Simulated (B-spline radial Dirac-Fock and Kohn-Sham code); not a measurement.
# Magnetic form factor of the 4d shell of Mt⁷²⁺

System: Mt⁷²⁺, [Kr] 4d1 (predicted ground configuration).

The run's input, task.json:

```json
{"items": [{
  "Z": 109,
  "q": 72,
  "cfg": [[1, 0, 2], [2, 0, 2], [2, 1, 6], [3, 0, 2], [3, 1, 6], [3, 2, 10], [4, 0, 2], [4, 1, 6], [4, 2, 1]],
  "A": 277,
  "rrms": 6.0196,
  "do": ["scatter"],
  "s": [0.0, 0.05, 0.1, 0.15, 0.2, 0.25, 0.3, 0.35, 0.4, 0.45, 0.5, 0.6, 0.7, 0.8, 0.9, 1.0, 1.1, 1.2, 1.4, 1.6, 1.8, 2.0, 2.5, 3.0, 3.5, 4.0, 5.0, 6.0],
  "pz": [0, 0.1, 0.14, 0.2, 0.27, 0.38, 0.53, 0.75, 1.0, 1.5, 2.0, 2.8, 4.0, 5.6, 7.8, 11.0, 15.0, 21.0, 30.0, 41.0, 58.0],
  "hv_scatter": [1000, 8047.8, 17479.3, 20000, 50000, 100000, 200000, 500000]
}]}
```

Launch: `python xray_run.py task.json out`

Calculated with a radial finite-basis atomic code, using Dirac-Fock orbitals of the configuration average with a finite nucleus. ⟨j_K⟩ is the integral of the 4d radial density with the spherical Bessel function j_K(4πsr), s = sin θ/λ.

```
s (Å⁻¹)    ⟨j0⟩    ⟨j2⟩    ⟨j4⟩
      0  1.0000  0.0000  0.0000
   0.05  0.9988  0.0005  0.0000
    0.1  0.9952  0.0019  0.0000
   0.15  0.9891  0.0043  0.0000
    0.2  0.9807  0.0077  0.0000
   0.25  0.9701  0.0119  0.0001
    0.3  0.9571  0.0170  0.0001
   0.35  0.9420  0.0229  0.0002
    0.4  0.9249  0.0296  0.0003
   0.45  0.9058  0.0370  0.0005
    0.5  0.8848  0.0450  0.0008
    0.6  0.8379  0.0627  0.0015
    0.7  0.7853  0.0821  0.0028
    0.8  0.7281  0.1024  0.0046
    0.9  0.6676  0.1231  0.0070
      1  0.6051  0.1435  0.0102
    1.1  0.5419  0.1630  0.0142
    1.2  0.4790  0.1809  0.0190
    1.4  0.3590  0.2103  0.0310
    1.6  0.2520  0.2290  0.0458
```

Radial moments of the shell: ⟨r²⟩ = 0.06589, ⟨r⁴⟩ = 0.006317, ⟨r⁶⟩ = 0.0007846 in powers of bohr.
